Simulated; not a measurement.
Input (CCSD(T)/aug-cc-pV(D+d)Z): A basis named .json is the Basis Set Exchange file of that set.

Input:
```yaml
crystal:
  periodic: [false, false, false]
  atoms:
    - {symbol: O, position_ang: [1.28596004, -0.09783651, -0.16363016]}
    - {symbol: S, position_ang: [-0.17656246, 0.01343296, 0.02246644]}
    - {symbol: F, position_ang: [-0.28649143, 1.89015734, -0.05178868]}
    - {symbol: F, position_ang: [-0.54269534, -1.82707238, 0.15729737]}
basis:
  gaussian:
    orbitals: aug-cc-pV_D+d_Z.json
total_charge: -1
magnetization: {spin_polarized: true, initial_magnetization: 1}
correlation: {method: ccsd_t, electrons: outside_noble_gas}
output: {forces: true}
```

Output:

```
WARN dft: RAYON_NUM_THREADS=1 ignored (pool sized by the plan → 1); use --threads N
Functional definition: HF
integrals: 0.21 GiB planned
948 factors; integrals over basis functions are off by at most 7.6e-4 eV
mean field: 0.45 GiB planned
mean field evaluation 1: about -18263.7203 eV, gradient 2.5e1 eV
mean field evaluation 2: about -18263.7469 eV, gradient 2.5e1 eV
mean field evaluation 4: about -18266.7177 eV, gradient 3.5e0 eV
mean field evaluation 8: about -18266.8184 eV, gradient 4.6e-1 eV
mean field evaluation 16: about -18266.8272 eV, gradient 2.3e-6 eV
mean field evaluation 32: about -18263.8364 eV, gradient 7.0e-1 eV
mean field -18266.82719053 eV, -671.2935175518 hartree, gradient 2.3e-6 eV, S^2 0.782534; 1 other end points of the search recorded, 0 dependent functions left out
determinant -18266.82719053 eV, -671.2935175518 hartree, with singles and doubles -18288.43045164 eV, -672.0874227545 hartree
determinant -18263.85331337 eV, -671.1842295819 hartree, with singles and doubles -18284.63925951 eV, -671.9480990134 hartree
8 core orbitals not correlated
reference -18266.82719053 eV, -671.2935175518 hartree; 14, 13 occupied and 79, 80 virtual orbitals, 948 factors
densities: 1.38 GiB planned
second order -21.48063387 eV of doubles, -0.00000000 eV of singles
coupled cluster: 0.92 GiB planned
cycle   1  -21.60582248 eV  change   -2.6e-3 eV  update   2.5e-3
cycle   2  -21.60533714 eV  change    4.9e-4 eV  update   1.8e-3
cycle   3  -21.60525702 eV  change    8.0e-5 eV  update   8.5e-4
cycle   4  -21.60704417 eV  change   -1.8e-3 eV  update   2.3e-4
cycle   5  -21.60727811 eV  change   -2.3e-4 eV  update   1.0e-4
cycle   6  -21.60718382 eV  change    9.4e-5 eV  update   4.0e-5
cycle   7  -21.60715376 eV  change    3.0e-5 eV  update   2.3e-5
cycle   8  -21.60714683 eV  change    6.9e-6 eV  update   5.6e-6
cycle   9  -21.60714365 eV  change    3.2e-6 eV  update   2.4e-6
cycle  10  -21.60714384 eV  change   -1.9e-7 eV  update   8.7e-7
perturbative correction -0.79622952 eV, -0.0292608950 hartree
the calculation of the forces begins
Total energy: -18289.23056389 eV, -672.1168263371 hartree
Atom 0 at     1.285960    -0.097837    -0.163630 Å, force     1.221410    -0.092925    -0.155417 eV/Å
Atom 1 at    -0.176562     0.013433     0.022466 Å, force    -1.189337     0.090485     0.151336 eV/Å
Atom 2 at    -0.286491     1.890157    -0.051789 Å, force    -0.004276     0.171849    -0.007557 eV/Å
Atom 3 at    -0.542695    -1.827072     0.157297 Å, force    -0.027796    -0.169409     0.011638 eV/Å
Dipole moment:    -0.093098     0.007083     0.011846 e Å
```
